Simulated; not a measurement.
Reactions of ClGe2H5, SMILES `[Cl][GeH2][GeH3]`.

Gas-phase electronic energies from the program, PBE0-D4/def2-TZVP geometries. CCSD(T)/CBS is the MP2 limit (def2-TZVPP, def2-QZVPP) plus CCSD(T) − MP2 in def2-TZVPP, frozen cores. This one scheme is used for every species. Functionals use def2-TZVPP. B3LYP here is the variant with VWN-RPA as its local correlation; programs differ in this. For Ge outer-core shells are correlated without core-valence functions, which leaves a few kJ/mol of doubt a bond. Scalar relativity is left out up to krypton. One conformer a species, not always the lowest. Close contacts that the SMILES don't draw, and that count in the energies: Cl···B 2.18 Å in `[AlH2][BH]CCl`.

```json
{"reaction": "2 `[Cl][GeH2][GeH3]` → `[GeH3][GeH2][GeH2][GeH3]` + Cl₂", "B3LYP-D4 (kJ/mol)": "265", "CCSD/CBS(def2) (kJ/mol)": "270", "CCSD(T)/CBS(def2) (kJ/mol)": "265"}
{"reaction": "`[Cl][GeH2][GeH3]` + `CC` → `C[CH2][GeH2][Cl]` + GeH₄", "B3LYP-D4 (kJ/mol)": "44", "CCSD/CBS(def2) (kJ/mol)": "39", "CCSD(T)/CBS(def2) (kJ/mol)": "37"}
{"reaction": "`[Cl][GeH2][GeH3]` + `OC(F)(F)F` → `FC(F)(F)[O][GeH2][Cl]` + GeH₄", "B3LYP-D4 (kJ/mol)": "-5", "CCSD/CBS(def2) (kJ/mol)": "-3", "CCSD(T)/CBS(def2) (kJ/mol)": "-3"}
{"reaction": "`[Cl][GeH2][GeH3]` + `N[SiH](Cl)Cl` → `[Cl][GeH2][NH][SiH](Cl)Cl` + GeH₄", "B3LYP-D4 (kJ/mol)": "10", "CCSD/CBS(def2) (kJ/mol)": "8", "CCSD(T)/CBS(def2) (kJ/mol)": "7"}
{"reaction": "`[Cl][GeH2][GeH3]` + `CC[BH][AlH2]` → `[CH3][GeH2][GeH3]` + `[AlH2][BH]CCl`", "B3LYP-D4 (kJ/mol)": "101", "CCSD/CBS(def2) (kJ/mol)": "100", "CCSD(T)/CBS(def2) (kJ/mol)": "92"}
{"reaction": "`[Cl][GeH2][GeH3]` + `C=S` → `S=[CH][GeH3]` + `[Cl][GeH3]`", "B3LYP-D4 (kJ/mol)": "48", "CCSD/CBS(def2) (kJ/mol)": "46", "CCSD(T)/CBS(def2) (kJ/mol)": "45"}
{"reaction": "`[Cl][GeH2][GeH3]` + `N[Si](F)(F)Cl` → `F[Si](F)(Cl)[NH][GeH2][Cl]` + GeH₄", "B3LYP-D4 (kJ/mol)": "10", "CCSD/CBS(def2) (kJ/mol)": "9", "CCSD(T)/CBS(def2) (kJ/mol)": "7"}
{"reaction": "`[Cl][GeH2][GeH3]` + `F[SiH](Cl)[NH][GeH3]` → `F[SiH](Cl)[NH][GeH2][Cl]` + `[GeH3][GeH3]`", "B3LYP-D4 (kJ/mol)": "-12", "CCSD/CBS(def2) (kJ/mol)": "-12", "CCSD(T)/CBS(def2) (kJ/mol)": "-13"}
{"reaction": "`[Cl][GeH2][GeH3]` + `F[SiH]1CN1` → `F[SiH]1C[N]1[GeH3]` + `[Cl][GeH3]`", "B3LYP-D4 (kJ/mol)": "10", "CCSD/CBS(def2) (kJ/mol)": "8", "CCSD(T)/CBS(def2) (kJ/mol)": "8"}
{"reaction": "`[Cl][GeH2][GeH3]` + `O[SiH2]S` → `O[SiH2][S][GeH3]` + `[Cl][GeH3]`", "B3LYP-D4 (kJ/mol)": "-12", "CCSD/CBS(def2) (kJ/mol)": "-14", "CCSD(T)/CBS(def2) (kJ/mol)": "-15"}
```

Largest T1 diagnostic: 0.016, for `C=S`.

Wall times of runs on species here (2 to 14 atoms): PBE0-D4/def2-TZVPP single point (25 runs), 0.6 to 13 s each on 2 to 4 threads, plus one NVIDIA H100 GPU for 5 of the runs; MP2/def2-QZVPP single point (19 runs), 3.9 to 44 s each on 2 to 4 threads, plus one NVIDIA H100 GPU for 5 of the runs; CCSD(T)/def2-QZVPP single point (6 runs), 5.5 s to 4.8 min each on 2 threads, plus one NVIDIA H100 GPU for 2 of the runs; PBE0-D4/def2-TZVP vibrational analysis (17 runs), 4.2 s to 3.8 min each on 2 to 4 threads, plus one NVIDIA H100 GPU for one of the runs. They ran on various AMD EPYC and Arm Neoverse processors (where recorded). Some hosts and some GPUs were shared, so the times are rough. The program was a development build.
